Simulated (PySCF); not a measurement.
PySCF job for Si(H)2(OH)(OSiH3) (H6O2Si2), SMILES O([SiH3])[SiH2]O, PBE/def2-TZVP. Coordinates come from a PBE-D3(BJ)/def2-SVP optimisation. One conformer was computed; it need not be the lowest.

```python
import numpy as np
from pyscf import gto, scf, dft, lo
from pyscf.data import radii
from pyscf.prop.polarizability import rks as pol

mol = gto.M(
    atom='''
    Si    1.12303306    0.20839246   -0.57789136
    O     1.97696208   -0.02900802    0.84208824
    O    -0.44567311   -0.36489117   -0.47686590
    Si   -1.86543721   -0.01581673    0.34635992
    H     1.74147320   -0.52921502   -1.72889373
    H     1.11983607    1.69242095   -0.77179789
    H     2.18136935   -0.95605356    1.05588981
    H    -1.98899411    1.46592527    0.58787187
    H    -1.89210534   -0.73266694    1.66860798
    H    -3.01823259   -0.48527741   -0.49201660
    ''',
    basis='def2-TZVP',
    charge=0,
    spin=0,
    max_memory=1600,
    verbose=4,
)
mf = dft.RKS(mol, xc='pbe').density_fit(auxbasis='def2-universal-jkfit')
mf.grids.level = 3
mf.conv_tol = 1e-10
mf.max_cycle = 100
mf.kernel()
mf.analyze()

# [left out here: the lines that compute and print the populations, bond orders and multipoles]
```

Program output:

```
PySCF version 2.14.0

[INPUT] verbose = 4
[INPUT] num. atoms = 10
[INPUT] num. electrons = 50
[INPUT] charge = 0
[INPUT] spin (= nelec alpha-beta = 2S) = 0
[INPUT] symmetry False subgroup None
[INPUT] Mole.unit = angstrom
[INPUT] Symbol           X                Y                Z      unit          X                Y                Z       unit  Magmom
[INPUT]  1 Si     1.123033060000   0.208392460000  -0.577891360000 AA    2.122224912232   0.393804675824  -1.092056400152 Bohr   0.0
[INPUT]  2 O      1.976962080000  -0.029008020000   0.842088240000 AA    3.735916889850  -0.054817213216   1.591316146317 Bohr   0.0
[INPUT]  3 O     -0.445673110000  -0.364891170000  -0.476865900000 AA   -0.842200118983  -0.689544376572  -0.901145949144 Bohr   0.0
[INPUT]  4 Si    -1.865437210000  -0.015816730000   0.346359920000 AA   -3.525165429473  -0.029889287886   0.654525389326 Bohr   0.0
[INPUT]  5 H      1.741473200000  -0.529215020000  -1.728893730000 AA    3.290907401270  -1.000071448806  -3.267135648178 Bohr   0.0
[INPUT]  6 H      1.119836070000   1.692420950000  -0.771797890000 AA    2.116183476709   3.198212082976  -1.458486635617 Bohr   0.0
[INPUT]  7 H      2.181369350000  -0.956053560000   1.055889810000 AA    4.122190648021  -1.806679388815   1.995342558619 Bohr   0.0
[INPUT]  8 H     -1.988994110000   1.465925270000   0.587871870000 AA   -3.758654131273   2.770197279379   1.110916830636 Bohr   0.0
[INPUT]  9 H     -1.892105340000  -0.732666940000   1.668607980000 AA   -3.575560891427  -1.384539857123   3.153212091464 Bohr   0.0
[INPUT] 10 H     -3.018232590000  -0.485277410000  -0.492016600000 AA   -5.703632975337  -0.917041399338  -0.929776622740 Bohr   0.0

nuclear repulsion = 228.280798662133
number of shells = 72
number of NR pGTOs = 266
number of NR cGTOs = 172
basis = def2-TZVP
ecp = {}


[settings echo left out]
init E= -732.800742575964
  HOMO = -0.33834315484611  LUMO = -0.0721046821774334  gap/eV = 7.24472
[...]
MO #98  energy= 1.62894788882699   occ= 0
MO #99  energy= 1.66465647698195   occ= 0
MO #100 energy= 1.6853742089743    occ= 0
MO #101 energy= 1.73208418460739   occ= 0
MO #102 energy= 1.75963234830134   occ= 0
MO #103 energy= 1.779658797857     occ= 0
MO #104 energy= 1.81122679240824   occ= 0
MO #105 energy= 1.84302202195849   occ= 0
MO #106 energy= 1.85015861855547   occ= 0
MO #107 energy= 1.87413365526947   occ= 0
MO #108 energy= 1.90430250012833   occ= 0
MO #109 energy= 1.92994554476093   occ= 0
MO #110 energy= 1.94757245131678   occ= 0
MO #111 energy= 1.95816492538939   occ= 0
MO #112 energy= 1.96923827868009   occ= 0
MO #113 energy= 2.02916379868753   occ= 0
MO #114 energy= 2.07428110968095   occ= 0
MO #115 energy= 2.1102496817713    occ= 0
MO #116 energy= 2.14917230510337   occ= 0
MO #117 energy= 2.1636367026875    occ= 0
MO #118 energy= 2.19279204693663   occ= 0
MO #119 energy= 2.20895523607691   occ= 0
MO #120 energy= 2.24144638478729   occ= 0
MO #121 energy= 2.27633162115154   occ= 0
MO #122 energy= 2.32195127976235   occ= 0
MO #123 energy= 2.36790690062809   occ= 0
MO #124 energy= 2.36833584852616   occ= 0
MO #125 energy= 2.54350946420916   occ= 0
MO #126 energy= 2.59225048957272   occ= 0
MO #127 energy= 2.59931765934636   occ= 0
MO #128 energy= 2.642179862259     occ= 0
MO #129 energy= 2.70607529714625   occ= 0
MO #130 energy= 2.73698590338259   occ= 0
MO #131 energy= 2.75464158050748   occ= 0
MO #132 energy= 2.78094272125866   occ= 0
MO #133 energy= 2.79326795241774   occ= 0
MO #134 energy= 2.81864472390436   occ= 0
MO #135 energy= 3.19061217990608   occ= 0
MO #136 energy= 3.30215469962891   occ= 0
MO #137 energy= 3.3783678678105    occ= 0
MO #138 energy= 3.68871479813398   occ= 0
MO #139 energy= 4.99380760292755   occ= 0
MO #140 energy= 4.99704546239182   occ= 0
MO #141 energy= 5.01463162838635   occ= 0
MO #142 energy= 5.01855499352667   occ= 0
MO #143 energy= 5.03516707976318   occ= 0
MO #144 energy= 5.04254950235136   occ= 0
MO #145 energy= 5.10020740127895   occ= 0
MO #146 energy= 5.12723122369419   occ= 0
MO #147 energy= 5.15676792562569   occ= 0
MO #148 energy= 5.20453649318638   occ= 0
MO #149 energy= 5.22565232084809   occ= 0
MO #150 energy= 5.29229980328294   occ= 0
MO #151 energy= 5.33142857695917   occ= 0
MO #152 energy= 5.98541063070486   occ= 0
MO #153 energy= 6.00760478000067   occ= 0
MO #154 energy= 6.0165145696573    occ= 0
MO #155 energy= 6.0639218353986    occ= 0
MO #156 energy= 6.2089043360501    occ= 0
MO #157 energy= 6.21369072110062   occ= 0
MO #158 energy= 6.27878983603269   occ= 0
MO #159 energy= 6.30473963272344   occ= 0
MO #160 energy= 6.35308223974201   occ= 0
MO #161 energy= 6.38697108904585   occ= 0
MO #162 energy= 6.44163466247402   occ= 0
MO #163 energy= 6.48558695242362   occ= 0
MO #164 energy= 6.53557829449426   occ= 0
MO #165 energy= 6.64751715736608   occ= 0
MO #166 energy= 6.76463610845762   occ= 0
MO #167 energy= 6.86068308374387   occ= 0
MO #168 energy= 6.94665182263391   occ= 0
MO #169 energy= 10.8446352131604   occ= 0
MO #170 energy= 11.1766649395635   occ= 0
MO #171 energy= 43.0458484108873   occ= 0
MO #172 energy= 43.2019317755523   occ= 0
 ** Mulliken pop on meta-lowdin orthogonal AOs  **
 ** Mulliken pop  **
pop of  0 Si 1s           1.99998
pop of  0 Si 2s           1.99957
pop of  0 Si 3s           0.97314
pop of  0 Si 4s           0.00520
pop of  0 Si 5s           0.00042
pop of  0 Si 2px          1.99979
pop of  0 Si 2py          1.99980
pop of  0 Si 2pz          1.99980
pop of  0 Si 3px          0.50589
pop of  0 Si 3py          0.80110
pop of  0 Si 3pz          0.60068
pop of  0 Si 4px          0.00868
pop of  0 Si 4py          0.01141
pop of  0 Si 4pz          0.01173
pop of  0 Si 5px          0.00221
pop of  0 Si 5py          0.00072
pop of  0 Si 5pz          0.00155
pop of  0 Si 6px          0.00022
pop of  0 Si 6py          0.00009
pop of  0 Si 6pz          0.00017
pop of  0 Si 3dxy         0.01107
pop of  0 Si 3dyz         0.00829
pop of  0 Si 3dz^2        0.01269
pop of  0 Si 3dxz         0.01394
pop of  0 Si 3dx2-y2      0.01369
pop of  0 Si 4dxy         0.00147
pop of  0 Si 4dyz         0.00148
pop of  0 Si 4dz^2        0.00228
pop of  0 Si 4dxz         0.00315
pop of  0 Si 4dx2-y2      0.00299
pop of  0 Si 4f-3         0.00053
pop of  0 Si 4f-2         0.00012
pop of  0 Si 4f-1         0.00037
pop of  0 Si 4f+0         0.00042
pop of  0 Si 4f+1         0.00080
pop of  0 Si 4f+2         0.00089
pop of  0 Si 4f+3         0.00044
pop of  1 O 1s            1.99993
pop of  1 O 2s            1.65345
pop of  1 O 3s            0.00312
pop of  1 O 4s            0.00111
pop of  1 O 5s            0.00011
pop of  1 O 2px           1.79732
pop of  1 O 2py           1.52373
pop of  1 O 2pz           1.71242
pop of  1 O 3px           0.00485
pop of  1 O 3py           0.00347
pop of  1 O 3pz           0.00474
pop of  1 O 4px           0.00051
pop of  1 O 4py           0.00032
pop of  1 O 4pz           0.00100
pop of  1 O 3dxy          0.00115
pop of  1 O 3dyz          0.00157
pop of  1 O 3dz^2         0.00304
pop of  1 O 3dxz          0.00290
pop of  1 O 3dx2-y2       0.00329
pop of  1 O 4dxy          0.00009
pop of  1 O 4dyz          0.00018
pop of  1 O 4dz^2         0.00039
pop of  1 O 4dxz          0.00048
pop of  1 O 4dx2-y2       0.00023
pop of  1 O 4f-3          0.00019
pop of  1 O 4f-2          0.00012
pop of  1 O 4f-1          0.00010
pop of  1 O 4f+0          0.00011
pop of  1 O 4f+1          0.00023
pop of  1 O 4f+2          0.00019
pop of  1 O 4f+3          0.00014
pop of  2 O 1s            1.99993
pop of  2 O 2s            1.63697
pop of  2 O 3s            0.00176
pop of  2 O 4s            0.00100
pop of  2 O 5s            0.00014
pop of  2 O 2px           1.55399
pop of  2 O 2py           1.80475
pop of  2 O 2pz           1.76917
pop of  2 O 3px           0.00151
pop of  2 O 3py           0.00602
pop of  2 O 3pz           0.00437
pop of  2 O 4px           0.00222
pop of  2 O 4py           0.00059
pop of  2 O 4pz           0.00063
pop of  2 O 3dxy          0.00151
pop of  2 O 3dyz          0.00146
pop of  2 O 3dz^2         0.00126
pop of  2 O 3dxz          0.00141
pop of  2 O 3dx2-y2       0.00175
pop of  2 O 4dxy          0.00027
pop of  2 O 4dyz          0.00024
pop of  2 O 4dz^2         0.00020
pop of  2 O 4dxz          0.00022
pop of  2 O 4dx2-y2       0.00026
pop of  2 O 4f-3          0.00033
pop of  2 O 4f-2          0.00009
pop of  2 O 4f-1          0.00002
pop of  2 O 4f+0          0.00014
pop of  2 O 4f+1          0.00029
pop of  2 O 4f+2          0.00028
pop of  2 O 4f+3          0.00028
pop of  3 Si 1s           1.99998
pop of  3 Si 2s           1.99956
pop of  3 Si 3s           1.05878
pop of  3 Si 4s           0.00440
pop of  3 Si 5s           0.00034
pop of  3 Si 2px          1.99979
pop of  3 Si 2py          1.99980
pop of  3 Si 2pz          1.99979
pop of  3 Si 3px          0.57639
pop of  3 Si 3py          0.83548
pop of  3 Si 3pz          0.76131
pop of  3 Si 4px          0.00809
pop of  3 Si 4py          0.01024
pop of  3 Si 4pz          0.01062
pop of  3 Si 5px          0.00152
pop of  3 Si 5py          0.00058
pop of  3 Si 5pz          0.00091
pop of  3 Si 6px          0.00016
pop of  3 Si 6py          0.00008
pop of  3 Si 6pz          0.00010
pop of  3 Si 3dxy         0.00850
pop of  3 Si 3dyz         0.00585
pop of  3 Si 3dz^2        0.00995
pop of  3 Si 3dxz         0.00932
pop of  3 Si 3dx2-y2      0.00994
pop of  3 Si 4dxy         0.00100
pop of  3 Si 4dyz         0.00136
pop of  3 Si 4dz^2        0.00142
pop of  3 Si 4dxz         0.00198
pop of  3 Si 4dx2-y2      0.00229
pop of  3 Si 4f-3         0.00043
pop of  3 Si 4f-2         0.00013
pop of  3 Si 4f-1         0.00055
pop of  3 Si 4f+0         0.00026
pop of  3 Si 4f+1         0.00021
pop of  3 Si 4f+2         0.00074
pop of  3 Si 4f+3         0.00026
pop of  4 H 1s            1.10721
pop of  4 H 2s            0.00355
pop of  4 H 3s            0.00128
pop of  4 H 2px           0.00093
pop of  4 H 2py           0.00130
pop of  4 H 2pz           0.00245
pop of  5 H 1s            1.10244
pop of  5 H 2s            0.00361
pop of  5 H 3s            0.00110
pop of  5 H 2px           0.00025
pop of  5 H 2py           0.00431
pop of  5 H 2pz           0.00013
pop of  6 H 1s            0.63671
pop of  6 H 2s            0.00650
pop of  6 H 3s            0.00583
pop of  6 H 2px           0.00153
pop of  6 H 2py           0.00086
pop of  6 H 2pz           0.00130
pop of  7 H 1s            1.09085
pop of  7 H 2s            0.00332
pop of  7 H 3s            0.00103
pop of  7 H 2px           0.00014
pop of  7 H 2py           0.00369
pop of  7 H 2pz           0.00012
pop of  8 H 1s            1.08914
pop of  8 H 2s            0.00331
pop of  8 H 3s            0.00097
pop of  8 H 2px           0.00015
pop of  8 H 2py           0.00100
pop of  8 H 2pz           0.00285
pop of  9 H 1s            1.08152
pop of  9 H 2s            0.00342
pop of  9 H 3s            0.00077
pop of  9 H 2px           0.00206
pop of  9 H 2py           0.00046
pop of  9 H 2pz           0.00144
 [note: PySCF takes these on meta-Lowdin orbitals]
 ** Mulliken atomic charges  **
charge of    0Si =      1.00322
charge of    1O =     -0.72050
charge of    2O =     -0.79305
charge of    3Si =      0.67789
charge of    4H =     -0.11672
charge of    5H =     -0.11184
charge of    6H =      0.34725
charge of    7H =     -0.09915
charge of    8H =     -0.09743
charge of    9H =     -0.08967
Dipole moment(X, Y, Z, Debye):  0.10748, -0.97697,  0.09368
Mulliken charges [ 0.427  -0.4835 -0.3416  0.2671 -0.0471 -0.0406  0.3118 -0.0319 -0.0339
 -0.0273] spin [0. 0. 0. 0. 0. 0. 0. 0. 0. 0.]
lowdin charges [ 0.0314 -0.1265 -0.0224  0.1399 -0.0446 -0.0372  0.1804 -0.04   -0.042
 -0.0391] spin [0. 0. 0. 0. 0. 0. 0. 0. 0. 0.]
meta_lowdin charges [ 1.0032 -0.7205 -0.7931  0.6779 -0.1167 -0.1118  0.3473 -0.0992 -0.0974
 -0.0897] spin [0. 0. 0. 0. 0. 0. 0. 0. 0. 0.]
IAO charges [ 1.1307 -0.7673 -0.8477  0.804  -0.1523 -0.1467  0.3636 -0.1322 -0.1306
 -0.1214] spin [0. 0. 0. 0. 0. 0. 0. 0. 0. 0.]
bond order Si1-O2: Mayer 1.248, Wiberg (Lowdin) 1.712
bond order Si1-O3: Mayer 1.154, Wiberg (Lowdin) 1.575
bond order Si1-Si4: Mayer 0.070, Wiberg (Lowdin) 0.205
bond order O3-Si4: Mayer 1.148, Wiberg (Lowdin) 1.578
bond order Si1-H5: Mayer 0.917, Wiberg (Lowdin) 0.935
bond order Si1-H6: Mayer 0.926, Wiberg (Lowdin) 0.932
bond order Si1-H7: Mayer 0.034, Wiberg (Lowdin) 0.111
bond order O2-H7: Mayer 0.879, Wiberg (Lowdin) 1.014
bond order Si4-H8: Mayer 0.932, Wiberg (Lowdin) 0.964
bond order Si4-H9: Mayer 0.932, Wiberg (Lowdin) 0.968
bond order Si4-H10: Mayer 0.939, Wiberg (Lowdin) 0.970
dipole / D [ 0.1075 -0.977   0.0937] traceless quadrupole (Buckingham) / D A [[ 0.6816 -5.2898 -1.0467]
 [-5.2898  1.1077 -3.6042]
 [-1.0467 -3.6042 -1.7893]]
ESP charges [ 0.5427 -0.6028 -0.3433  0.3296 -0.1037 -0.0577  0.4132 -0.0584 -0.0588
 -0.0608]
Isotropic polarizability 59.7630811578
Polarizability anisotropy 9.9644199685
```

Self-consistency was reached.
